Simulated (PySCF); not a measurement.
# What settings do to a single point of [Ra(NH3)2]2+

The sound run of [Ra(NH3)2]2+ (singlet) uses PySCF 2.14.0, RKS PBE0, Ra CRENBL with ECP78, N def2-SVP, H def2-SVP; non-relativistic Hamiltonian with scalar-relativistic core potentials where named; density fitting; no spin-orbit coupling, grid (50, 194), threshold 1e-8 Eh and 55 cycles, at the relaxed geometry:

```xyz
9

Ra    0.0000   -1.4950   -0.0002
N    -0.0026    0.2226    2.2965
H     0.8020    0.8555    2.3784
H    -0.8073    0.8555    2.3766
H    -0.0036   -0.2711    3.1979
N     0.0026    0.2221   -2.2963
H     0.8076    0.1044   -2.9237
H    -0.8011    0.1044   -2.9255
H     0.0024    1.2311   -2.1038
```

There Ra1 has a Mulliken charge of 1.65 e and the dipole about the centre of mass is 3.01 D. Each run below changes one thing and starts from free metal ions and neutral atoms unless it says otherwise; with 55 cycles, smearing, a level shift and second-order steps follow where DIIS fails, and their cycles count. Energy shifts count from the sound run.

| change | outcome | cycles | energy shift (eV) | largest force component (eV/Å) | charge on Ra1 (e) | dipole about the centre of mass (D) |
| --- | --- | --- | --- | --- | --- | --- |
| charge changed by +5, spin kept, limit 81 cycles | refused | – | – | – | – | – |

Question: One further run converged with energy shift (eV) 1.87, largest force component (eV/Å) 3.58, charge on Ra1 (e) 1.67, dipole about the centre of mass (D) 2.69. Which change was it?
A. all coordinates × 1.12
B. start from the bare core Hamiltonian, limit 87 cycles
C. threshold 1e-06

Answer: A.

Question: And the other changes listed?

Answer: 
```tsv
change	outcome	cycles	energy shift (eV)	largest force component (eV/Å)	charge on Ra1 (e)	dipole about the centre of mass (D)
threshold 1e-06	converged	6	0.0000	0.02	1.65	3.01
start from the bare core Hamiltonian, limit 87 cycles	converged	12	0.0000	0.02	1.65	3.01
```

Forces carry noise of the integration grid, about 0.01 to 0.03 eV/Å.

No frequency check is given that shows the relaxed geometry to be a minimum, and it was reached by following one of several unstable modes of a saddle point.

Timing: 6 of the runs behind this (PySCF; inputs of 9 atoms) needed 2.9 s to 2 min of wall time each (median 8.4 s), on 2 threads of Arm Neoverse V1. The hosts were shared, so the times are rough.
